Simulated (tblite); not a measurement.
C₆H₁₁F₃SeSi.
Structure used (GFN2-xTB), in Å, numbered top down from 1:
```xyz
22
C6H11F3SeSi angstrom
C      2.922    0.344   -0.039
Si     1.254   -0.234    0.662
Se     0.556    1.337    2.182
C      0.027   -0.311   -0.809
C     -0.538    1.061   -1.235
C     -1.882    0.684   -0.601
C     -1.415   -0.776   -0.528
C     -1.704   -1.518    0.753
F     -1.398   -0.826    1.862
F     -1.022   -2.675    0.835
F     -3.004   -1.840    0.862
H      2.833    1.297   -0.552
H      3.321   -0.378   -0.743
H      3.645    0.463    0.760
H      1.374   -1.529    1.332
H      1.762    2.117    2.130
H      0.494   -0.871   -1.619
H     -0.595    1.181   -2.315
H     -0.052    1.936   -0.806
H     -2.777    0.868   -1.191
H     -2.009    1.121    0.389
H     -1.822   -1.393   -1.333
```

Computed with GFN2-xTB (tblite): harmonic, unscaled wavenumbers at the GFN2-xTB geometry, gas phase. Errors from tens to a few hundred cm⁻¹ against measured bands are possible. Modes of hydrogen on selenium and silicon can be 10 to 20 % off. One conformer, not necessarily the lowest.

Harmonic wavenumbers (cm⁻¹): 45.1, 62.6, 76.7, 95.0, 116.6, 120.5, 142.8, 157.4, 185.8, 204.6, 241.7, 310.7, 343.6, 367.4, 401.2, 468.8, 524.1, 573.0, 594.3, 626.8, 654.7, 661.1, 694.3, 759.0, 796.6, 819.8, 827.6, 863.5, 965.8, 1013.0, 1026.8, 1038.7, 1046.4, 1053.2, 1091.3, 1121.5, 1175.9, 1205.8, 1208.5, 1221.2, 1240.8, 1254.7, 1261.6, 1317.7, 1366.1, 1467.3, 1474.9, 1481.8, 1482.8, 2084.9, 2265.5, 2956.3, 2969.3, 2993.5, 3009.1, 3016.8, 3028.5, 3038.2, 3053.1, 3060.9.

A = 963.4, B = 504.1, C = 454.1 MHz; mass 247.975 u (most abundant isotopes); point group C1, symmetry number 1.

Q: Zero-point energy?

A: ½Σν̃ = 34364 cm⁻¹ = 98.25 kcal/mol.

Q: Entropy at 350 K, 1 bar (ideal gas, RRHO, classical rotation)?

A: Translation 43.25, rotation 32.13, vibration 52.44: S = 127.8 cal/(mol K).

Q: And Cp and H(350 K) − H(0)?

A: Cp = 57.57 cal/(mol K), of which vibrations give 49.62 (their classical limit is 60 R = 119.2); H(350 K) − H(0) = 12.11 kcal/mol without the zero-point energy, 9.32 from vibrations.

Q: What must be added to the electronic energy to get the Gibbs energy at 350 K and 1 bar?

A: ZPE + [H(350 K) − H(0)] − T·S = 98.25 + 12.11 − 44.74 = 65.62 kcal/mol.

Q: How do the functions run with temperature in this model?

A: 
```json
{"T (K)": "50", "S (cal/(mol K))": "64.9", "Cp (cal/(mol K))": "16.9", "H − H(0) (kcal/mol)": "0.57", "G − H(0) (kcal/mol)": "-2.68", "ln q(vib)": "0.79"}
{"T (K)": "100", "S (cal/(mol K))": "79.5", "Cp (cal/(mol K))": "25.6", "H − H(0) (kcal/mol)": "1.65", "G − H(0) (kcal/mol)": "-6.30", "ln q(vib)": "2.79"}
{"T (K)": "298.15", "S (cal/(mol K))": "119.1", "Cp (cal/(mol K))": "51.2", "H − H(0) (kcal/mol)": "9.28", "G − H(0) (kcal/mol)": "-26.23", "ln q(vib)": "10.98"}
{"T (K)": "373.15", "S (cal/(mol K))": "131.6", "Cp (cal/(mol K))": "60.2", "H − H(0) (kcal/mol)": "13.47", "G − H(0) (kcal/mol)": "-35.63", "ln q(vib)": "13.87"}
{"T (K)": "500", "S (cal/(mol K))": "151.1", "Cp (cal/(mol K))": "72.9", "H − H(0) (kcal/mol)": "21.95", "G − H(0) (kcal/mol)": "-53.58", "ln q(vib)": "18.57"}
{"T (K)": "750", "S (cal/(mol K))": "184.1", "Cp (cal/(mol K))": "89.7", "H − H(0) (kcal/mol)": "42.45", "G − H(0) (kcal/mol)": "-95.62", "ln q(vib)": "27.17"}
{"T (K)": "1000", "S (cal/(mol K))": "211.4", "Cp (cal/(mol K))": "100.2", "H − H(0) (kcal/mol)": "66.28", "G − H(0) (kcal/mol)": "-145.16", "ln q(vib)": "34.91"}
```

q(vib) and H(0) count from the zero-point level.

Hindered rotation and anharmonicity are outside this model. Other conformers, if any are populated, would add a mixing term that is left out. The structure is chiral; the term R ln 2 for an equal mix with its mirror image is left out.

Run time: the GFN2-xTB harmonic vibrations run behind this (22 atoms in its input) took 1.6 s on 2 threads of AMD EPYC 7B13. The host was shared, so the time is rough.
